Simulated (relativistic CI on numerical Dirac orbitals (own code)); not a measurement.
# Line list: Electric-dipole lines, Sg57+

Calculated at this level of theory: Dirac-Coulomb-Breit CI, orbitals from a KLI potential per configuration, QED by a radiative potential, unscaled Slater integrals (own radial code, finite nucleus).

Configuration list (outside the closed core [Ar] 3d10): 4s²4p⁶4d¹⁰4f³, 4s²4p⁶4d⁹4f⁴, 4s²4p⁵4d¹⁰4f⁴, 4s²4p⁶4d¹⁰4f²5s, 4s²4p⁶4d¹⁰4f²5p, 4s²4p⁴4d¹⁰4f⁵, 4s²4p⁶4d¹⁰4f5s², 4s4p⁶4d¹⁰4f⁴, 4s²4p⁶4d⁹4f³5s, 4s²4p⁶4d¹⁰4f5s5p, 4s²4p⁶4d¹⁰4f²5d, 4s²4p⁶4d⁹4f²5s², 4s²4p⁶4d¹⁰4f5s5d, 4s²4p⁶4d⁹4f³5p, 4s²4p⁶4d¹⁰4f5p², 4s²4p⁶4d¹⁰4f²5f, 4p⁶4d¹⁰4f⁵, 4s²4p⁶4d¹⁰4f²5g, 4s²4p⁶4d¹⁰4f5p5d, 4s²4p⁶4d¹⁰4f²6s, 4s²4p⁵4d¹⁰4f³5s, 4s²4p⁵4d¹⁰4f²5s², 4s²4p⁶4d¹⁰4f5d², 4s²4p⁶4d¹⁰4f²6p, 4s²4p⁶4d¹⁰4f²6d, 4s²4p⁶4d¹⁰4f²6g, 4s4p⁶4d¹⁰4f²5s², 4s²4p⁶4d¹⁰4f²7s, 4p⁶4d¹⁰4f⁴5s. Levels of other configurations are missing.

```
λ vac (Å)                       Lower                      Upper   A (s⁻¹)        gf  Branching (%)
   26.767    4s²4p⁶4d¹⁰4f³ ⁴I°9/2 [1]   4s²4p⁶4d⁹4f⁴ ⁴H7/2 [282]  4.18e+11  3.59e-01           13.9
   27.216    4s²4p⁶4d¹⁰4f³ ²D°3/2 [2]   4s²4p⁶4d⁹4f⁴ ²D3/2 [291]  8.62e+11  3.83e-01           54.1
   27.261    4s²4p⁶4d¹⁰4f³ ²D°3/2 [2]   4s²4p⁶4d⁹4f⁴ ²D3/2 [287]  7.96e+11  3.55e-01           47.6
   27.395    4s²4p⁶4d¹⁰4f³ ²D°3/2 [2]   4s²4p⁶4d⁹4f⁴ ⁴G5/2 [276]  1.07e+12  7.24e-01           38.4
   27.572   4s²4p⁶4d¹⁰4f³ ⁴I°11/2 [4]  4s²4p⁶4d⁹4f⁴ ²I11/2 [377]  6.45e+11  8.82e-01           33.5
   27.589    4s²4p⁶4d¹⁰4f³ ⁴I°9/2 [1]  4s²4p⁶4d⁹4f⁴ ⁴K11/2 [214]  3.78e+12  5.17e+00           99.6
   27.596    4s²4p⁶4d¹⁰4f³ ⁴G°5/2 [3]   4s²4p⁶4d⁹4f⁴ ²D3/2 [291]  6.85e+11  3.13e-01           43.0
   27.615   4s²4p⁶4d¹⁰4f³ ⁴I°11/2 [4]  4s²4p⁶4d⁹4f⁴ ²I13/2 [372]  6.60e+11  1.06e+00           39.7
   27.635    4s²4p⁶4d¹⁰4f³ ⁴I°9/2 [1]  4s²4p⁶4d⁹4f⁴ ⁴G11/2 [208]  4.09e+11  5.62e-01           96.9
   27.641   4s²4p⁶4d¹⁰4f³ ⁴I°11/2 [4]  4s²4p⁶4d⁹4f⁴ ²K13/2 [368]  3.00e+11  4.82e-01           39.1
   27.643    4s²4p⁶4d¹⁰4f³ ⁴G°5/2 [3]   4s²4p⁶4d⁹4f⁴ ²D3/2 [287]  6.96e+11  3.19e-01           41.6
   27.718    4s²4p⁶4d¹⁰4f³ ²G°9/2 [5]   4s²4p⁶4d⁹4f⁴ ²G9/2 [392]  3.84e+11  4.42e-01           39.5
   27.727    4s²4p⁶4d¹⁰4f³ ⁴G°5/2 [3]   4s²4p⁶4d⁹4f⁴ ⁴H7/2 [282]  2.46e+12  2.27e+00           82.2
   27.742    4s²4p⁶4d¹⁰4f³ ²G°9/2 [5]  4s²4p⁶4d⁹4f⁴ ⁴G11/2 [390]  2.37e+11  3.28e-01           44.5
   27.781    4s²4p⁶4d¹⁰4f³ ⁴G°5/2 [3]   4s²4p⁶4d⁹4f⁴ ⁴G5/2 [276]  1.67e+12  1.16e+00           59.9
   27.789    4s²4p⁶4d¹⁰4f³ ²G°9/2 [5]   4s²4p⁶4d⁹4f⁴ ²H9/2 [385]  6.19e+11  7.16e-01           38.4
   27.876    4s²4p⁶4d¹⁰4f³ ²G°9/2 [5]  4s²4p⁶4d⁹4f⁴ ²I11/2 [377]  9.25e+11  1.29e+00           48.0
   27.922    4s²4p⁶4d¹⁰4f³ ⁴F°5/2 [7]   4s²4p⁶4d⁹4f⁴ ⁴G7/2 [396]  4.12e+11  3.86e-01           21.5
   27.946    4s²4p⁶4d¹⁰4f³ ²G°7/2 [8]   4s²4p⁶4d⁹4f⁴ ⁴G7/2 [396]  9.23e+11  8.65e-01           48.1
   27.984    4s²4p⁶4d¹⁰4f³ ²G°7/2 [8]   4s²4p⁶4d⁹4f⁴ ²G9/2 [392]  4.90e+11  5.75e-01           50.4
   28.020   4s²4p⁶4d¹⁰4f³ ²K°13/2 [6]  4s²4p⁶4d⁹4f⁴ ²L15/2 [384]  9.43e+11  1.78e+00           50.8
   28.052   4s²4p⁶4d¹⁰4f³ ²K°13/2 [6]  4s²4p⁶4d⁹4f⁴ ²K15/2 [382]  2.69e+11  5.08e-01           34.9
   28.056    4s²4p⁶4d¹⁰4f³ ²G°7/2 [8]   4s²4p⁶4d⁹4f⁴ ²H9/2 [385]  7.40e+11  8.74e-01           45.9
   28.141   4s²4p⁶4d¹⁰4f³ ²K°13/2 [6]  4s²4p⁶4d⁹4f⁴ ²I13/2 [372]  6.13e+11  1.02e+00           36.9
   28.168   4s²4p⁶4d¹⁰4f³ ²K°13/2 [6]  4s²4p⁶4d⁹4f⁴ ²K13/2 [368]  3.19e+11  5.31e-01           41.5
   28.212    4s²4p⁶4d¹⁰4f³ ⁴I°9/2 [1]   4s²4p⁶4d⁹4f⁴ ⁴I9/2 [150]  1.62e+12  1.94e+00           99.8
   28.269    4s²4p⁶4d¹⁰4f³ ⁴I°9/2 [1]   4s²4p⁶4d⁹4f⁴ ⁴H9/2 [143]  3.28e+11  3.93e-01           95.6
   28.300  4s²4p⁶4d¹⁰4f³ ²L°15/2 [10]  4s²4p⁶4d⁹4f⁴ ²L15/2 [384]  8.91e+11  1.71e+00           48.0
   28.318    4s²4p⁶4d¹⁰4f³ ²D°3/2 [2]   4s²4p⁶4d⁹4f⁴ ⁴G5/2 [202]  9.13e+11  6.59e-01           72.3
   28.323    4s²4p⁶4d¹⁰4f³ ²D°3/2 [2]   4s²4p⁶4d⁹4f⁴ ⁴D1/2 [200]  1.08e+12  2.59e-01           99.4
   28.334  4s²4p⁶4d¹⁰4f³ ²L°15/2 [10]  4s²4p⁶4d⁹4f⁴ ²K15/2 [382]  3.84e+11  7.40e-01           49.8
   28.373   4s²4p⁶4d¹⁰4f³ ²K°13/2 [6]  4s²4p⁶4d⁹4f⁴ ²I13/2 [351]  5.50e+11  9.29e-01           49.1
   28.391  4s²4p⁶4d¹⁰4f³ ²L°15/2 [10]  4s²4p⁶4d⁹4f⁴ ²M17/2 [375]  1.48e+12  3.22e+00           99.4
   28.401    4s²4p⁶4d¹⁰4f³ ²G°9/2 [5]   4s²4p⁶4d⁹4f⁴ ⁴H7/2 [323]  1.03e+12  9.92e-01           62.7
   28.427   4s²4p⁶4d¹⁰4f³ ⁴I°11/2 [4]   4s²4p⁶4d⁹4f⁴ ⁴G9/2 [298]  6.33e+11  7.66e-01           93.2
   28.449   4s²4p⁶4d¹⁰4f³ ²K°13/2 [6]  4s²4p⁶4d⁹4f⁴ ⁴H11/2 [341]  6.52e+11  9.49e-01           59.8
   28.479    4s²4p⁶4d¹⁰4f³ ⁴I°9/2 [1]   4s²4p⁶4d⁹4f⁴ ⁴H7/2 [132]  9.30e+11  9.04e-01           96.0
   28.496  4s²4p⁶4d¹⁰4f³ ²L°15/2 [10]  4s²4p⁶4d⁹4f⁴ ⁴K17/2 [363]  2.96e+11  6.50e-01           90.6
   28.535    4s²4p⁶4d¹⁰4f³ ²G°7/2 [8]   4s²4p⁶4d⁹4f⁴ ⁴F5/2 [336]  9.84e+11  7.20e-01           75.5
   28.545    4s²4p⁶4d¹⁰4f³ ⁴I°9/2 [1]   4s²4p⁶4d⁹4f⁴ ²F7/2 [129]  2.86e+11  2.80e-01           88.1
   28.638    4s²4p⁶4d¹⁰4f³ ²D°3/2 [2]   4s²4p⁶4d⁹4f⁴ ⁴F3/2 [169]  7.25e+11  3.57e-01           69.5
   28.647   4s²4p⁶4d¹⁰4f³ ²K°13/2 [6]  4s²4p⁶4d⁹4f⁴ ²K15/2 [322]  5.95e+11  1.17e+00           84.3
   28.691   4s²4p⁶4d¹⁰4f³ ⁴I°11/2 [4]  4s²4p⁶4d⁹4f⁴ ²I13/2 [277]  8.30e+11  1.43e+00           86.2
   28.745   4s²4p⁶4d¹⁰4f³ ⁴I°11/2 [4]  4s²4p⁶4d⁹4f⁴ ²H11/2 [275]  3.19e+11  4.75e-01           58.5
   29.075    4s²4p⁶4d¹⁰4f³ ²G°9/2 [5]  4s²4p⁶4d⁹4f⁴ ²H11/2 [275]  2.17e+11  3.30e-01           39.8
```

Terms are leading LS components. Brackets give the number of a level in order of energy, since labels repeat. The list gives strong lines, with weight on those to low levels, without lines whose two gauges differ by over a factor of 2.5, among the lowest 400 of 9933 levels, so that lines to higher ones, which can be the strongest, are missing. Levels whose partners in the same complex of configurations lie outside the list can be far off, and so can their lines. Rates are taken at the computed energies, electric ones in the length gauge.

At this charge energies of transitions that change n are usually good to better than 1 %, and those within a shell (Δn = 0) to a few per cent.

LS names give the leading component of a level, which can be under half, so a name can repeat, a term be missing and a line seem to break the LS rules.

The calculation behind this took 11 s (wall time) on one thread (processor not recorded).
